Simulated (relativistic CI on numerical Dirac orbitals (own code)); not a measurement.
# Radial parameters of No⁸⁰⁺

Method of calculation: Dirac-Coulomb-Breit CI, separate exchange-only KLI orbitals for each configuration, model QED, unscaled Slater integrals (own radial code, finite nucleus).

Slater integrals F^k, G^k are unscaled and averaged over j, outside the closed core [Ne]; ζ comes from projecting the Hamiltonian with its Breit term on Σ l·s of the shell.

- 3s2.3p6.3d4: F^2(3d,3d) = 898490, F^4(3d,3d) = 580570, ζ(3d) = 1.0588e+06 cm⁻¹; <r>(3d) = 0.1137, <r^2>(3d) = 0.01496 (bohr units).
- 3s2.3p5.3d5: ζ(3p) = 9.0488e+06, F^2(3d,3d) = 897830, F^4(3d,3d) = 580120, F^2(3p,3d) = 781870, G^1(3p,3d) = 830240, G^3(3p,3d) = 552570, ζ(3d) = 1.0537e+06 cm⁻¹; <r>(3p) = 0.1241, <r^2>(3p) = 0.01803, <r>(3d) = 0.1137, <r^2>(3d) = 0.01498 (bohr units).
- 3s2.3p4.3d6: F^2(3p,3p) = 765540, ζ(3p) = 9.0484e+06, F^2(3d,3d) = 897150, F^4(3d,3d) = 579660, F^2(3p,3d) = 781580, G^1(3p,3d) = 830330, G^3(3p,3d) = 552520, ζ(3d) = 1.0487e+06 cm⁻¹; <r>(3p) = 0.1241, <r^2>(3p) = 0.01804, <r>(3d) = 0.1138, <r^2>(3d) = 0.015 (bohr units).

**Question.** Give the Racah parameters of the d shell in 3s2.3p6.3d4.

**Answer.** B = F²/49 − 5F⁴/441 = 11754 cm⁻¹ and C = 35F⁴/441 = 46077 cm⁻¹.

Averages of the first 10 configurations, taken without configuration mixing, which lowers the lowest level and can move excited configurations by several eV; other configurations of the list can lie among them:

| Configuration | Parity | States | Average energy above the lowest level (eV) |
| --- | --- | --- | --- |
| 3s2.3p6.3d4 | even | 210 | 800.5 |
| 3s2.3p5.3d5 | odd | 1512 | 2042.4 |
| 3s2.3p4.3d6 | even | 3150 | 3297.1 |
| 3s.3p6.3d5 | even | 504 | 3554.3 |
| 3p6.3d6 | even | 210 | 6325.5 |
| 3s.3p5.3d6 | odd | 2520 | 4793.7 |
| 3s2.3p6.3d3.4s | even | 240 | 4731.5 |
| 3s2.3p6.3d3.4p | odd | 720 | 5314.3 |
| 3s2.3p6.3d3.4d | even | 1200 | 5807.4 |
| 3s2.3p5.3d4.4s | odd | 2520 | 5959.6 |

The run behind this needed 2.3 s of wall time on one thread (processor not recorded).
